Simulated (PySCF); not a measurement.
The vertical singlet excitations below were computed for one of the candidates. Method: PySCF, TDDFT PBE0/def2-SVPD, vertical, gas phase, core orbitals frozen in the response. Geometries: GFN2-xTB, one conformer each.

```
state  λ (nm)       f
   S1   206.7  0.0007
   S2   205.0  0.0010
   S3   175.3   0.014
   S4   169.1   0.027
   S5   160.8   0.031
   S6   158.8   0.012
```

Problem. Which candidate is it? All have the formula C5H8O4.
A. `CCOC(=O)C(=O)OC`
B. `COC(=O)COC(C)=O`
C. `O=C(O)C1OCCCO1`

Solution. B. Its S1, at 6.00 eV, is the highest among the candidates; the nearest of the others has S1 at 5.34 eV. S1 is HOMO→LUMO+1 (46%), HOMO→LUMO (34%), HOMO-1→LUMO+1 (17%). Löwdin shares by element: HOMO oxygen 75% or more, carbon 7% or more (atoms not listed hold the other 18%); LUMO carbon 38% or more, oxygen 33% or more (atoms not listed hold the other 29%). At the same level the other candidates give, for their lowest levels:
- `O=C(O)C1OCCCO1`: 232 nm (f 0.001); 199 nm (f 0.002); 181 nm (f 0.003); 177 nm (f 0.064); 167 nm (f 0.003); T1 4.79 eV; HOMO -7.69, LUMO -0.46 eV
- `CCOC(=O)C(=O)OC`: 290 nm (f 0.000); 214 nm (f 0.000); 192 nm (f 0.011); 185 nm (f 0.129); 179 nm (f 0.003); T1 3.74 eV; HOMO -7.97, LUMO -1.71 eV

The values belong to the conformer `[CH3:1][O:2][C:3](=[O:4])[CH2:5][O:6][C:7]([CH3:8])=[O:9]`: C1–O2–C3–O4 2°, O2–C3–C5–O6 163°, C3–C5–O6–C7 -63°, C5–O6–C7–C8 174°.
Triplets come from the Tamm–Dancoff approximation.

Timing: 3 timed runs behind this (TDDFT PBE0/def2-SVPD; inputs of 17 atoms) took 34 s to 2.3 min of wall time each, on one thread of AMD EPYC 9R14 or Arm Neoverse V1 (where recorded). Some hosts were shared with other jobs, which can slow a run.
